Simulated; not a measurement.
Program: an electronic-structure code. Geometries: PBE0-D4/def2-TZVP. ΔE: electronic, gas phase. CCSD(T)/CBS is the MP2 limit (def2-TZVPP, def2-QZVPP) plus CCSD(T) − MP2 in def2-TZVPP, frozen cores. This one scheme is used for every species, atoms too. For atomizations the MP2-based limit and the directly extrapolated one differ by several kJ/mol either way, and by 10 to 25 for some Ge, Se and Sn compounds, so smaller differences from it don't rank the levels. DFT in def2-TZVPP. Open shells (•) are unrestricted, without spin–orbit coupling. Spin–orbit coupling would lower the free atoms: a little for C, O, S, Si. Each species was taken in one conformer, which may not be the lowest.

`O/C([SiH3])=C/S` → 2 C• + 6 H• + O• + S• + Si•  (atomization)

`O/C([SiH3])=C/S`:

Z-matrix (Å, degrees):
```
Si
C 1 1.894
H 1 1.482 2 110.2
H 1 1.483 2 111.1 3 122.5
H 1 1.485 2 106.5 3 -118.7
C 2 1.338 1 122.6 3 -57.6
O 2 1.356 1 114.2 3 122.0
S 6 1.754 2 120.0 1 -7.0
H 6 1.089 2 121.7 1 179.3
H 7 0.965 2 109.7 1 179.5
H 8 1.347 6 98.8 2 110.1
```

CCSD(T)/CBS gives +3909.9 kJ/mol.

(1) Another level gave +3902.6 kJ/mol. Which?
A. revPBE-D4/def2-TZVPP
B. r2SCAN-D4/def2-TZVPP
C. PBE0-D4/def2-TZVPP
D. CAM-B3LYP/def2-TZVPP

Largest T1 diagnostic among the species: 0.013.

Results:

(1) A. revPBE-D4 3902.6, r2SCAN-D4 3924.7, PBE0-D4 3916.0, CAM-B3LYP 3892.4 kJ/mol.

From PBE to PBE0 (25 % exact exchange), in def2-TZVPP and without D4, ΔE moves by −78.3 kJ/mol: exact exchange takes away binding that semilocal exchange gives to molecules. In def2-TZVPP, CCSD(T) changes the Hartree–Fock value by +1034.2 kJ/mol (the triples alone add +69.5 kJ/mol) and MP2 changes it by +1096.4 kJ/mol; breaking electron pairs costs correlation energy, which Hartree–Fock lacks.

Wall-clock times of runs on species here (11 atoms): revPBE-D4/def2-TZVPP single point, 2.3 s; PBE-D4/def2-TZVPP single point, 2.8 s; r2SCAN-D4/def2-TZVPP single point, 5 s; MP2/def2-QZVPP single point, 25 s; CCSD(T)/def2-TZVPP single point, 2.7 min; PBE0-D4/def2-TZVP vibrational analysis, 2.8 min. They ran on 4 threads of Arm Neoverse V1. The hosts were shared, and the program was a development build.
